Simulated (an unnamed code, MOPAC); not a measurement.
System: KCl, net charge 0, singlet state. SMILES: [Cl][K]
Coordinates optimised at B3LYP-D3(BJ)/def2-TZVP (unnamed code):
```
K
Cl 1 2.7015
```
Charge 0, spin multiplicity 1.

Wanted: vertical electron affinity to the doublet, in eV. Terms: spin-orbit terms left out; UHF or UKS for open shells; each state is the SCF solution reached for its charge and spin; six Cartesian d functions in 6-31G* and its kin unless marked 5d; non-relativistic. First-principles rows: single points at B3LYP-D3(BJ) geometries (unnamed code). Semi-empirical rows: differences of heats of formation at the shared geometry for vertical values.

| species | coefficient | E at HF/6-31G* (unnamed code), Eh | E at wB97X-V/def2-TZVPD (unnamed code), Eh | heat of formation at MNDO (MOPAC), kcal/mol |
|---|---|---|---|---|
| charge -1, doublet | -1 | -1058.70157 | -1060.08321 | -51.36 |
| charge 0, singlet | +1 | -1058.68706 | -1060.06548 | -46.31 |

 1 Eh = 27.2114 eV and 1 eV = 23.0605 kcal/mol.

Q: Work the quantity out at each level.

A: 
- HF/6-31G*: the sum of coefficient times E is 0.01451 Eh, or 0.395 eV. Result: 0.39 eV.
- wB97X-V/def2-TZVPD: the sum of coefficient times E is 0.01773 Eh, or 0.482 eV. Result: 0.48 eV.
- MNDO: the sum of coefficient times heat of formation is 5.05 kcal/mol, or 0.22 eV.
